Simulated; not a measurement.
Results of a calculation; reference values are marked as such.
Md65+, 36 electrons, occupied as [Kr].

Level of theory: Dirac Kohn-Sham, PBE, spin-unpolarised, spherical densities, point nucleus (a radial shooting solver on a logarithmic mesh with Libxc functionals).

Energy parts (eV):
total: -876694.16
kinetic: 1175211.26
electron-nucleus: -2184939.73
Hartree: 144089.34
exchange-correlation: -11055.04

Orbitals (lengths in bohr, moments of r in powers of bohr; <r^-3> diverges for s and p1/2; r(90%) holds 90 % of the orbital's charge):
orbital  occ.  eigenvalue (eV)  <r^-3>  r(90%)      <r^2>
1s1/2       2        -150305.0       -  0.0221  0.0001977
2s1/2       2        -32373.80       -  0.0774   0.002860
2p1/2       2        -31429.87       -  0.0664   0.001928
2p3/2       4        -25247.67   50020  0.0817   0.003076
3s1/2       2        -11231.80       -   0.185    0.01816
3p1/2       2        -10822.22       -   0.178    0.01612
3p3/2       4        -9311.804   13490   0.204    0.02165
3d3/2       4        -8722.089    2426   0.181    0.01594
3d5/2       6        -8430.570    1762   0.188    0.01735
4s1/2       2        -5385.663       -   0.357    0.07132
4p1/2       2        -5202.823       -   0.354    0.06891
4p3/2       4        -4683.923    4868   0.391    0.08515

The highest occupied level is 4p3/2 at -4683.9 eV. Summed over all electrons, <r^2> = 0.9664 bohr^2, which gives a Langevin (diamagnetic) susceptibility term of -0.765 x 10^-6 cm^3/mol. The density falls to 0.001 e/bohr^3 at r = 0.72 bohr.

The calculation behind this took 0.09 s on one thread (processor not recorded).
